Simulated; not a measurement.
Es, 99 electrons, occupied as [Xe] 4f14 5d10 5f11 6s1 6p6 7s2 6f1 (not the ground configuration). All-electron calculation, scalar-relativistic Kohn-Sham, LDA (Slater exchange, Perdew-Wang correlation), spin-polarised, spherical densities, finite nucleus; open shells are filled with parallel spins first (spin-orbit coupling, left out, can overturn this in heavy ions); Fermi nuclear charge, rms radius 5.85 fm (estimated from 0.836 A^(1/3) + 0.57 fm). Program: a radial shooting solver on a logarithmic mesh with Libxc functionals.

Unscreened Slater integrals over Kohn-Sham orbitals (cm^-1). They are taken over the spin-up orbitals.

integral,value
"F0(6f,6f)",12082
"F2(6f,6f)",6882.0
"F4(6f,6f)",4650.9
"F6(6f,6f)",3463.6
"F0(6f,7s)",14971
"G3(6f,7s)",152.55
"F0(6f,5f)",14994
"F2(6f,5f)",177.50
"F4(6f,5f)",16.012
"F6(6f,5f)",6.8061
"G0(6f,5f)",9.0680
"G2(6f,5f)",8.7137
"G4(6f,5f)",6.3921
"G6(6f,5f)",4.8756
"F0(6f,6p)",14990
"F2(6f,6p)",324.52
"G2(6f,6p)",5.5943
"G4(6f,6p)",4.5879
"F0(7s,7s)",59950
"F0(7s,5f)",75826
"G3(7s,5f)",4243.1
"F0(7s,6p)",73144
"G1(7s,6p)",7790.6
"F0(5f,5f)",180930
"F2(5f,5f)",89351
"F4(5f,5f)",58209
"F6(5f,5f)",42697
"F0(5f,6p)",141570
"F2(5f,6p)",61684
"G2(5f,6p)",39737
"G4(5f,6p)",29392
"F0(6p,6p)",124650
"F2(6p,6p)",68043

Derived for the open shells (J is the average intra-shell exchange parameter used in DFT+U). 5f: F4/F2 = 0.651, F6/F2 = 0.478, J = (286 F2 + 195 F4 + 250 F6)/6435 = 7394 cm^-1. 6f: F4/F2 = 0.676, F6/F2 = 0.503, J = (286 F2 + 195 F4 + 250 F6)/6435 = 581.4 cm^-1.

The run behind this took 0.74 s on one thread (processor not recorded).
